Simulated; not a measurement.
Consider the ligand exchange at a B–C bond: `B[C](=C)[AlH2]` + `[OH][AlH][CH2]S` → `B[O][AlH][CH2]S` + `C=[CH][AlH2]`.

Program: an electronic-structure code. Geometries: PBE0-D4/def2-TZVP. ΔE: electronic, gas phase. CCSD(T)/CBS is the MP2 limit (def2-TZVPP, def2-QZVPP) plus CCSD(T) − MP2 in def2-TZVPP, frozen cores. Functionals use def2-TZVPP. B3LYP here is the variant with VWN-RPA as its local correlation; programs differ in this. One conformer a species, not always the lowest.

```
         level  ΔE (kJ/mol)
      B3LYP-D4       -126.8
         B3LYP       -128.8
MP2/def2-TZVPP       -118.6
  HF/CBS(def2)       -135.6
```

Task: What does CCSD(T)/CBS give? (Best estimate.)

Result: The calculation gave: -120.1 kJ/mol. The listed levels differ from it by -6.7, -8.7, 1.5, -15.5 kJ/mol.

Largest T1 diagnostic among the species: 0.013.

In def2-TZVPP, CCSD(T) changes the Hartree–Fock value by +13.0 kJ/mol (the triples alone add +2.5 kJ/mol) and MP2 changes it by +16.1 kJ/mol.

CCSD(T)/CBS has its own doubt, a few kJ/mol and more with outer-core shells, so smaller differences from it don't rank the levels.

Wall-clock times of runs on species here (8 to 11 atoms): PBE0-D4/def2-TZVPP single point (4 runs), 2.8 to 4.1 s each on 2 to 4 threads; PBE0-D4/def2-TZVP vibrational analysis (3 runs), 1.8 to 2.8 min each on 2 threads. They ran on Arm Neoverse V1 or Arm Neoverse V2 (where recorded). Some hosts were shared with other jobs. The program was a development build.
